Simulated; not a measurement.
Values are calculated unless marked as measured or tabulated.
Cm48+, configuration [Kr] 4d10 4f2. Level of theory: Dirac Kohn-Sham, BLYP, spin-unpolarised, spherical densities, finite nucleus; open shells fill j = l - 1/2 first; Fermi nuclear charge, rms radius 5.8153 fm (a radial shooting solver on a logarithmic mesh with Libxc functionals).

Unscreened Slater integrals over Kohn-Sham orbitals (hartree). Large and small components are both included. Empty in this configuration: 4f7/2.

integral,value
"F0(4f5/2,4f5/2)",3.2482
"F2(4f5/2,4f5/2)",1.7430
"F4(4f5/2,4f5/2)",1.1436
"F0(4f5/2,4d5/2)",3.0452
"F2(4f5/2,4d5/2)",1.5013
"F4(4f5/2,4d5/2)",0.96945
"G1(4f5/2,4d5/2)",1.4670
"G3(4f5/2,4d5/2)",1.0288
"G5(4f5/2,4d5/2)",0.76101
"F0(4f5/2,4d3/2)",3.0919
"F2(4f5/2,4d3/2)",1.5349
"G1(4f5/2,4d3/2)",1.5541
"G3(4f5/2,4d3/2)",1.0799
"F0(4f5/2,4p3/2)",3.0222
"F2(4f5/2,4p3/2)",1.4974
"G2(4f5/2,4p3/2)",1.1206
"G4(4f5/2,4p3/2)",0.83569
"F0(4f5/2,4f7/2)",3.2274
"F2(4f5/2,4f7/2)",1.7351
"F4(4f5/2,4f7/2)",1.1393
"G2(4f5/2,4f7/2)",1.7129
"G4(4f5/2,4f7/2)",1.1253
"G6(4f5/2,4f7/2)",0.82589
"F0(4d5/2,4d5/2)",2.9312
"F2(4d5/2,4d5/2)",1.4882
"F4(4d5/2,4d5/2)",1.0128
"F0(4d5/2,4d3/2)",2.9705
"F2(4d5/2,4d3/2)",1.5031
"G2(4d5/2,4d3/2)",1.4888
"G4(4d5/2,4d3/2)",1.0138
"F0(4d5/2,4p3/2)",2.9096
"F2(4d5/2,4p3/2)",1.4807
"G1(4d5/2,4p3/2)",1.8221
"G3(4d5/2,4p3/2)",1.1712
"F0(4d5/2,4f7/2)",3.0285
"F2(4d5/2,4f7/2)",1.5028
"F4(4d5/2,4f7/2)",0.97378
"G1(4d5/2,4f7/2)",1.4875
"G3(4d5/2,4f7/2)",1.0428
"G5(4d5/2,4f7/2)",0.77129
"F0(4d3/2,4d3/2)",3.0123
"F2(4d3/2,4d3/2)",1.5222
"F0(4d3/2,4p3/2)",2.9474
"F2(4d3/2,4p3/2)",1.4913
"G1(4d3/2,4p3/2)",1.8008
"G3(4d3/2,4p3/2)",1.1626
"F0(4d3/2,4f7/2)",3.0743
"F2(4d3/2,4f7/2)",1.5355
"G3(4d3/2,4f7/2)",1.0792
"G5(4d3/2,4f7/2)",0.79493
"F0(4p3/2,4p3/2)",2.8977
"F2(4p3/2,4p3/2)",1.4981
"F0(4p3/2,4f7/2)",3.0063
"F2(4p3/2,4f7/2)",1.4999
"G2(4p3/2,4f7/2)",1.1355
"G4(4p3/2,4f7/2)",0.84597
"F0(4f7/2,4f7/2)",3.2071
"F2(4f7/2,4f7/2)",1.7280
"F4(4f7/2,4f7/2)",1.1356
"F6(4f7/2,4f7/2)",0.83352

The calculation behind this took 0.11 s of wall time on one thread (processor not recorded).
